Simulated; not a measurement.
Species: Db III. Configuration: [Rn] 5f14 6d1.5 7s1.5 (fractional occupations, a model configuration).

Method: Dirac Kohn-Sham, LDA (Slater exchange, Perdew-Wang correlation), spin-unpolarised, spherical densities, finite nucleus; open shells are shared between the two j in proportion to 2j + 1; Fermi nuclear charge, rms radius 5.96 fm (estimated from 0.836 A^(1/3) + 0.57 fm); computed with a radial shooting solver on a logarithmic mesh with Libxc functionals.

Energy parts (hartree):
| part | energy |
|---|---|
| total | -39699.2942 |
| kinetic | 53072.6141 |
| electron-nucleus | -106580.1492 |
| Hartree | 14405.6395 |
| exchange-correlation | -597.3986 |

Orbitals (lengths in bohr, moments of r in powers of bohr; r(max) is where P^2 peaks):
| orbital | occ. | eigenvalue (hartree) | <1/r> | r(max) | <r^4> | <r> |
|---|---|---|---|---|---|---|
| 1s1/2 | 2 | -5915.899 | 159.0 | 0.006225 | 9.366e-08 | 0.01107 |
| 2s1/2 | 2 | -1166.187 | 41.64 | 0.03913 | 0.00001176 | 0.04550 |
| 2p1/2 | 2 | -1132.700 | 41.88 | 0.02655 | 6.352e-06 | 0.03593 |
| 2p3/2 | 4 | -854.7499 | 26.61 | 0.03735 | 0.00001576 | 0.04810 |
| 3s1/2 | 2 | -306.8665 | 14.84 | 0.1116 | 0.0004192 | 0.1196 |
| 3p1/2 | 2 | -290.8546 | 14.81 | 0.1022 | 0.0003438 | 0.1112 |
| 3p3/2 | 4 | -224.6578 | 10.74 | 0.1233 | 0.0006630 | 0.1329 |
| 3d3/2 | 4 | -199.4204 | 10.65 | 0.09368 | 0.0004049 | 0.1136 |
| 3d5/2 | 6 | -187.2259 | 9.960 | 0.09903 | 0.0004823 | 0.1197 |
| 4s1/2 | 2 | -84.57092 | 6.355 | 0.2472 | 0.008022 | 0.2571 |
| 4p1/2 | 2 | -76.93675 | 6.263 | 0.2417 | 0.007853 | 0.2532 |
| 4p3/2 | 4 | -58.56968 | 4.869 | 0.2811 | 0.01395 | 0.2939 |
| 4d3/2 | 4 | -46.55614 | 4.701 | 0.2672 | 0.01358 | 0.2863 |
| 4d5/2 | 6 | -43.40048 | 4.457 | 0.2778 | 0.01571 | 0.2976 |
| 4f5/2 | 6 | -27.56266 | 4.232 | 0.2293 | 0.01375 | 0.2782 |
| 4f7/2 | 8 | -26.66118 | 4.141 | 0.2338 | 0.01472 | 0.2835 |
| 5s1/2 | 2 | -20.79273 | 2.917 | 0.4974 | 0.1238 | 0.5159 |
| 5p1/2 | 2 | -17.51726 | 2.809 | 0.5046 | 0.1392 | 0.5279 |
| 5p3/2 | 4 | -12.52200 | 2.266 | 0.5814 | 0.2511 | 0.6119 |
| 5d3/2 | 4 | -7.73395 | 2.051 | 0.6087 | 0.3639 | 0.6597 |
| 5d5/2 | 6 | -7.00662 | 1.949 | 0.6320 | 0.4296 | 0.6873 |
| 5f5/2 | 6 | -1.60076 | 1.488 | 0.7162 | 1.659 | 0.8863 |
| 5f7/2 | 8 | -1.47760 | 1.444 | 0.7315 | 1.898 | 0.9124 |
| 6s1/2 | 2 | -3.74611 | 1.230 | 1.024 | 2.722 | 1.112 |
| 6p1/2 | 2 | -2.70125 | 1.111 | 1.095 | 4.050 | 1.216 |
| 6p3/2 | 4 | -1.85453 | 0.8797 | 1.306 | 8.872 | 1.474 |
| 6d3/2 | 0.6 | -0.75417 | 0.6148 | 1.693 | 40.16 | 2.069 |
| 6d5/2 | 0.9 | -0.69719 | 0.5768 | 1.793 | 50.39 | 2.192 |
| 7s1/2 | 1.5 | -0.78588 | 0.4638 | 2.459 | 99.68 | 2.735 |

The highest occupied level is 6d5/2 at -18.971 eV. The density falls to 0.001 e/bohr^3 at r = 4.17 bohr.

Timing: the calculation behind this needed 0.21 s of wall time on one thread (processor not recorded).
